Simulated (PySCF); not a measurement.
B(H)3(CO) (CH3BO), SMILES B.[C-]#[O+] (of its parts, which are bonded in the computed structure), neutral, multiplicity 1. Atoms are numbered in the order given.

```xyz
6

B      0.0000     0.0000    -1.3296
H     -1.0163    -0.5868    -1.6486
H      0.0000     1.1735    -1.6486
H      1.0163    -0.5868    -1.6486
O      0.0000     0.0000     1.3182
C      0.0000     0.0000     0.1747
```

Geometry: PBE-D3(BJ)/def2-TZVP. The isomer is the one that the SMILES or the coordinates give; other isomers of the formula were not compared.

These are PySCF with PBE0/def2-TZVPD values and carry that method's errors.

Mulliken values depend strongly on the basis, most of all with diffuse functions as here. ESP charges are fitted to the potential on shells at 1.4 to 2.0 van der Waals radii. Atomic charges (e):

| atom | ESP fit | meta-Löwdin | Mulliken | IAO |
|---|---|---|---|---|
| B1 | -0.37 | -0.59 | -0.40 | ? |
| H2 | 0.02 | 0.07 | 0.05 | ? |
| H3 | 0.02 | 0.07 | 0.05 | ? |
| H4 | 0.02 | 0.07 | 0.05 | ? |
| O5 | -0.16 | -0.16 | -0.16 | ? |
| C6 | 0.47 | 0.55 | 0.42 | ? |

Q: Complete the blanks. (An estimate is asked for; the answer gives what the named calculation found.)

A: 
- B1, IAO: -0.57
- H2, IAO: 0.07
- H3, IAO: 0.07
- H4, IAO: 0.07
- O5, IAO: -0.18
- C6, IAO: 0.54
